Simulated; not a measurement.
`C[SiH2]C(Cl)Cl` + NH₃ → `N[SiH2]C(Cl)Cl` + CH₄  (ligand exchange at the Si–C bond)

Calculated with an electronic-structure code (gas phase, PBE0-D4/def2-TZVP geometries, no zero-point term in ΔE). CCSD(T)/CBS adds triple-zeta CCSD(T) − MP2 to the extrapolated MP2 energy (def2 sets, frozen cores). This one scheme is used for every species. DFT in def2-TZVPP. Each species was taken in one conformer, which may not be the lowest.

```json
{"level": "PBE0-D4", "ΔE (kJ/mol)": "-53.1"}
{"level": "ωB97X-V", "ΔE (kJ/mol)": "-56.6"}
{"level": "MP2/def2-QZVPP", "ΔE (kJ/mol)": "-58.1"}
{"level": "MP2/CBS(def2)", "ΔE (kJ/mol)": "-58.2"}
```

**Question.** What does CCSD(T)/CBS give? (Estimate.)

**Answer.** The program gave: -56.3 kJ/mol. The listed levels differ from it by 3.2, -0.3, -1.8, -1.9 kJ/mol.

Largest T1 diagnostic among the species: 0.010.

In def2-TZVPP, CCSD(T) changes the Hartree–Fock value by +12.7 kJ/mol (the triples alone add +1.4 kJ/mol) and MP2 changes it by +10.8 kJ/mol.

CCSD(T)/CBS has its own doubt, a few kJ/mol and more with outer-core shells, so smaller differences from it don't rank the levels.

Wall-clock times of runs on species here (4 to 11 atoms): PBE0-D4/def2-TZVPP single point (4 runs), 0.25 to 4.2 s each; CCSD(T)/def2-TZVPP single point (4 runs), 0.55 s to 3.2 min each. They ran on 2 to 4 threads of AMD EPYC 7R13 or Arm Neoverse V1 (where recorded). Some hosts were shared, so the times are rough. The program was a development build.
